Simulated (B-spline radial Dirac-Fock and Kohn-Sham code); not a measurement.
**No⁴⁶⁺: scattering cross sections and density moments**

System: the No⁴⁶⁺ ion, [Kr] 4d10 4f10.

Method: relativistic Hartree-Fock (Dirac-Fock) wave functions, averaged over the configuration. Computed with a B-spline atomic structure program.

```
Sum of ⟨r⟩                          : 10.48 bohr
Sum of ⟨r²⟩                         : 2.858 bohr²
Sum of ⟨1/r⟩                        : 885.69 per bohr
Langevin diamagnetic susceptibility : -2.26 × 10⁻⁶ cm³/mol
Lamb shielding (α²/3)Σ⟨1/r⟩         : 15720 ppm
```

Coherent scattering is the Thomson cross section weighted by f₀², without anomalous dispersion; incoherent scattering is Klein-Nishina weighted by S. The Lamb formula is the non-relativistic shielding expression. Electron correlation is left out. A dash stands where the photon energy is too low for the impulse approximation behind that column.

```tsv
hν (keV)	coherent (b)	incoherent (b)	incoherent per electron (b)
2	2066	–	–
8.0478	1796	–	–
10	1667	–	–
20	1026	7.091	0.127
30	647.2	10.67	0.191
50	334.1	15.34	0.274
100	115.5	19.26	0.344
1000	1.875	11.54	0.206
```

Incoherent scattering overtakes coherent scattering between 100 and 1000 keV.
